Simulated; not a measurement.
Program: an electronic-structure code. Geometries: PBE0-D4/def2-TZVP. ΔE: electronic, gas phase. CCSD(T)/CBS is the MP2 limit (def2-TZVPP, def2-QZVPP) plus CCSD(T) − MP2 in def2-TZVPP, frozen cores. DFT in def2-TZVPP. B3LYP here is the variant with VWN-RPA as its local correlation; programs differ in this. For As outer-core shells are correlated without core-valence functions, which leaves a few kJ/mol of doubt a bond. Scalar relativity is left out up to krypton. One conformer a species, not always the lowest.

Consider the formal exchange of groups at a C–N bond: `OCN[AsH2]` + `C[SiH](F)F` → `C[Si](F)(F)CO` + `N[AsH2]`.

```json
{"level": "PBE0", "ΔE (eV)": "-0.26"}
{"level": "B3LYP", "ΔE (eV)": "-0.25"}
```

Problem. What does CCSD(T)/CBS give? (Best estimate.)

Solution. Computed: -0.24 eV. The listed levels differ from it by -0.02, -0.01 eV.

Largest T1 diagnostic among the species: 0.011.

CCSD(T)/CBS has its own doubt, a few kJ/mol and more with outer-core shells, so smaller differences from it don't rank the levels.

Wall-clock times of runs on species here: PBE0-D4/def2-TZVP vibrational analysis (3 runs), 45 s to 2.4 min each. They ran on 2 to 4 threads of AMD EPYC 7R13 or Intel Xeon Platinum 8375C (where recorded). Some shared hosts; development build.
